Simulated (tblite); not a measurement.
C₅H₁₄GeN₂.
SMILES with atom numbers: `[CH3:1]/[N:2]=[CH:3]/[CH2:4][CH2:5][GeH2:6][NH:7][CH3:8]` (hydrogens: H9, H10, H11 on C1; H12 on C3; H13, H14 on C4; H15, H16 on C5; H17, H18 on Ge6; H19 on N7; H20, H21, H22 on C8)

Computed with GFN2-xTB (tblite), gas phase: L-BFGS steps from a force-field or distance-geometry start until the largest atomic force falls under 0.01 eV/Å.

Step 41: E = -695.8992 eV
```
atom  x, y, z in Å  |  force x, y, z in eV/Å
C1      4.1405    0.5630    0.2773   -0.013   0.018   0.037
N2      3.2110   -0.4043   -0.2187   -0.006   0.084  -0.011
C3      1.9944   -0.1342   -0.3315   -0.012  -0.020  -0.001
C4      1.0111   -1.1224   -0.8528   -0.021  -0.010   0.000
C5     -0.2251   -1.1898    0.0405    0.019   0.003   0.013
Ge6    -1.2033    0.5490    0.2391    0.100   0.037   0.064
N7     -2.9484    0.3487    0.7262   -0.001   0.015  -0.011
C8     -4.0751    0.5057   -0.1806   -0.015  -0.015   0.004
H9      3.6632    1.4584    0.7035   -0.014  -0.022  -0.082
H10     4.7976    0.8614   -0.5445   -0.037  -0.045   0.082
H11     4.7520    0.0857    1.0450   -0.002  -0.007  -0.055
H12     1.5553    0.8409   -0.0412    0.039  -0.012  -0.027
H13     1.4981   -2.0980   -0.9308   -0.045   0.023  -0.005
H14     0.6976   -0.8136   -1.8554    0.074   0.032  -0.003
H15     0.0714   -1.5232    1.0376   -0.032  -0.020   0.001
H16    -0.9115   -1.9425   -0.3569    0.009   0.038   0.004
H17    -0.5889    1.3905    1.3378   -0.044  -0.050   0.000
H18    -1.2064    1.3848   -1.0115    0.004  -0.002  -0.064
H19    -3.1042   -0.4337    1.3461   -0.040  -0.035   0.030
H20    -3.9842    1.4641   -0.6909    0.038  -0.041   0.013
H21    -4.9978    0.5088    0.4007   -0.034   0.052  -0.017
H22    -4.1577   -0.2799   -0.9411    0.033  -0.024   0.028
```

Step 42: E = -695.9014 eV
```
atom  x, y, z in Å  |  force x, y, z in eV/Å
C1      4.1426    0.5644    0.2764   -0.030  -0.001   0.033
N2      3.2071   -0.4005   -0.2132    0.012   0.062  -0.057
C3      1.9915   -0.1292   -0.3334   -0.007  -0.015   0.055
C4      1.0089   -1.1204   -0.8525    0.016   0.016  -0.004
C5     -0.2282   -1.1892    0.0385    0.028   0.007   0.015
Ge6    -1.2027    0.5496    0.2474    0.085   0.044   0.049
N7     -2.9499    0.3446    0.7279    0.024   0.017  -0.014
C8     -4.0741    0.5029   -0.1830    0.009  -0.024   0.033
H9      3.6708    1.4663    0.6937   -0.012  -0.008  -0.083
H10     4.8066    0.8482   -0.5457   -0.061  -0.039   0.089
H11     4.7479    0.0886    1.0496   -0.002  -0.010  -0.044
H12     1.5526    0.8463   -0.0424    0.035  -0.015  -0.051
H13     1.4992   -2.0941   -0.9313   -0.047   0.010   0.011
H14     0.6968   -0.8144   -1.8556    0.061   0.049  -0.022
H15     0.0660   -1.5313    1.0329   -0.032  -0.027   0.014
H16    -0.9167   -1.9352   -0.3665    0.004   0.026   0.008
H17    -0.5887    1.3900    1.3488   -0.054  -0.061  -0.012
H18    -1.2064    1.3844   -1.0040    0.007   0.008  -0.058
H19    -3.1021   -0.4385    1.3489   -0.068  -0.012   0.003
H20    -3.9707    1.4545   -0.7053    0.036  -0.070   0.026
H21    -4.9964    0.5253    0.3991   -0.033   0.047  -0.033
H22    -4.1644   -0.2929   -0.9326    0.029  -0.003   0.039
```

Step 43: E = -695.9039 eV
```
atom  x, y, z in Å  |  force x, y, z in eV/Å
C1      4.1444    0.5659    0.2760   -0.042  -0.022   0.017
N2      3.2031   -0.3954   -0.2080    0.029   0.010  -0.096
C3      1.9885   -0.1238   -0.3347   -0.001  -0.006   0.096
C4      1.0069   -1.1176   -0.8524    0.048   0.039  -0.006
C5     -0.2313   -1.1877    0.0360    0.031   0.012   0.015
Ge6    -1.2011    0.5511    0.2565    0.038   0.033   0.005
N7     -2.9513    0.3405    0.7297    0.043   0.009  -0.005
C8     -4.0735    0.4996   -0.1847    0.035  -0.026   0.058
H9      3.6791    1.4752    0.6814   -0.016   0.019  -0.066
H10     4.8155    0.8326   -0.5455   -0.065  -0.020   0.070
H11     4.7436    0.0916    1.0539   -0.002  -0.015  -0.013
H12     1.5505    0.8523   -0.0446    0.019  -0.008  -0.065
H13     1.4993   -2.0895   -0.9309   -0.038  -0.014   0.024
H14     0.6980   -0.8149   -1.8567    0.042   0.067  -0.035
H15     0.0594   -1.5385    1.0279   -0.025  -0.037   0.026
H16    -0.9219   -1.9271   -0.3767   -0.002   0.014   0.010
H17    -0.5890    1.3851    1.3623   -0.052  -0.051  -0.010
H18    -1.2056    1.3840   -0.9977    0.010   0.015  -0.032
H19    -3.1011   -0.4435    1.3517   -0.084   0.019  -0.027
H20    -3.9560    1.4425   -0.7205    0.031  -0.088   0.032
H21    -4.9960    0.5442    0.3970   -0.019   0.034  -0.048
H22    -4.1718   -0.3072   -0.9222    0.021   0.016   0.051
```

Q: Estimate the geometry and energy of step 44. (The exact step hangs on the optimiser's Hessian estimate; all steps are aligned on step 43, rigid shifts and turns removed.)

A: E = -695.9067 eV, largest force 0.126 eV/Å
```
atom  x, y, z in Å  |  force x, y, z in eV/Å
C1      4.1461    0.5671    0.2758   -0.042  -0.035  -0.004
N2      3.1999   -0.3898   -0.2040    0.038  -0.051  -0.109
C3      1.9860   -0.1183   -0.3346    0.003   0.001   0.102
C4      1.0060   -1.1138   -0.8523    0.059   0.047  -0.005
C5     -0.2339   -1.1857    0.0330    0.024   0.015   0.014
Ge6    -1.1990    0.5532    0.2658   -0.025   0.003  -0.056
N7     -2.9525    0.3365    0.7304    0.049  -0.004   0.012
C8     -4.0738    0.4954   -0.1856    0.051  -0.019   0.064
H9      3.6885    1.4857    0.6658   -0.024   0.039  -0.040
H10     4.8248    0.8144   -0.5440   -0.047   0.007   0.031
H11     4.7389    0.0946    1.0587   -0.009  -0.019   0.027
H12     1.5493    0.8591   -0.0490    0.001   0.008  -0.064
H13     1.4994   -2.0846   -0.9291   -0.023  -0.036   0.031
H14     0.7016   -0.8146   -1.8589    0.026   0.081  -0.033
H15     0.0520   -1.5456    1.0228   -0.014  -0.042   0.029
H16    -0.9264   -1.9188   -0.3873   -0.004   0.009   0.009
H17    -0.5908    1.3753    1.3790   -0.041  -0.025   0.004
H18    -1.2036    1.3860   -0.9907    0.014   0.019   0.003
H19    -3.1026   -0.4473    1.3538   -0.083   0.045  -0.046
H20    -3.9415    1.4274   -0.7369    0.026  -0.088   0.027
H21    -4.9967    0.5660    0.3946    0.010   0.015  -0.057
H22    -4.1820   -0.3228   -0.9096    0.012   0.029   0.062
```

The energy changes by -0.0028 eV. The first-order estimate −F·Δx gives -0.0038 eV and the mean of the old and new forces, exact on a quadratic surface, -0.0028 eV. The step makes an angle of 79° with the force vector and moves no atom by more than 0.027 Å.

What follows is the cost of the whole relaxation. Time: 1.4 s. Hardware: one thread, Arm Neoverse V1 (aarch64), shared host with 32 logical CPUs at a one-minute load of 31.
